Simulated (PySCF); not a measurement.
Quadricyclane, C7H8.
InChI=1S/C7H8/c1-2-4-5(2)7-3(1)6(4)7/h2-7H,1H2/t2-,3+,4+,5-,6+,7-

All values: CAM-B3LYP/def2-SVPD (PySCF, non-relativistic), on one gas-phase PBE0-D3(BJ)/def2-SVP geometry that isn't relaxed in the solvent. The solvent is an IEF-PCM continuum (Bondi radii, 1.10 Å for H, scaled by 1.2), and excitations are vertical TDDFT with non-equilibrium linear response and a frozen core. Only the electrostatic response of the medium enters.

Gas-phase singlets (H = HOMO, L = LUMO):

```
state  E (eV)  λ (nm)      f  leading configuration
   S1   6.470     192  0.000                H→L 94%
   S2   6.803     182  0.000              H→L+1 91%
   S3   7.177     173  0.000              H→L+2 88%
   S4   7.378     168  0.005              H→L+3 78%
   S5   7.698     161  0.000              H-1→L 84%
```

Question: Give the list for methanol (ε = 32.61), n² = 1.77.

Answer: 
```json
{"state": "S1", "E (eV)": "6.538", "λ (nm)": "190", "f": "0.000", "leading configuration": "H→L 93%", "change by rank (eV)": "+0.068"}
{"state": "S2", "E (eV)": "6.777", "λ (nm)": "183", "f": "0.000", "leading configuration": "H→L+1 90%", "change by rank (eV)": "-0.026"}
{"state": "S3", "E (eV)": "7.275", "λ (nm)": "170", "f": "0.000", "leading configuration": "H→L+2 87%", "change by rank (eV)": "+0.098"}
{"state": "S4", "E (eV)": "7.391", "λ (nm)": "168", "f": "0.004", "leading configuration": "H→L+3 78%", "change by rank (eV)": "+0.013"}
{"state": "S5", "E (eV)": "7.747", "λ (nm)": "160", "f": "0.000", "leading configuration": "H-1→L 81%", "change by rank (eV)": "+0.049"}
```

Question: How does the list change in dimethylsulfoxide (ε = 46.83)?

Answer: 
```csv
state,E (eV),λ (nm),f,leading configuration,change by rank (eV)
S1,6.538,190,0.000,H→L 93%,+0.068
S2,6.771,183,0.000,H→L+1 90%,-0.032
S3,7.275,170,0.000,H→L+2 87%,+0.098
S4,7.389,168,0.005,H→L+3 78%,+0.011
S5,7.745,160,0.000,H-1→L 81%,+0.047
```

Question: How do the frontier levels move from gas to dimethylsulfoxide?

Answer: 
| orbital | gas (eV) | solvent (eV) | change (eV) |
| --- | --- | --- | --- |
| LUMO+2 | 2.18 | 2.31 | +0.13 |
| LUMO+1 | 2.06 | 2.09 | +0.03 |
| LUMO | 1.55 | 1.64 | +0.09 |
| HOMO | -7.81 | -7.79 | +0.02 |
| HOMO-1 | -9.06 | -9.03 | +0.03 |
| HOMO-2 | -9.37 | -9.34 | +0.03 |
| HOMO-3 | -10.31 | -10.29 | +0.02 |

The HOMO–LUMO gap goes from 9.36 to 9.43 eV.

Cost: 3 timed runs behind this (TDDFT CAM-B3LYP/def2-SVPD; inputs of 15 atoms) took 27 s to 1.7 min of wall time each, on one thread of Intel Xeon Platinum 8488C (where recorded). Some hosts were shared with other jobs.
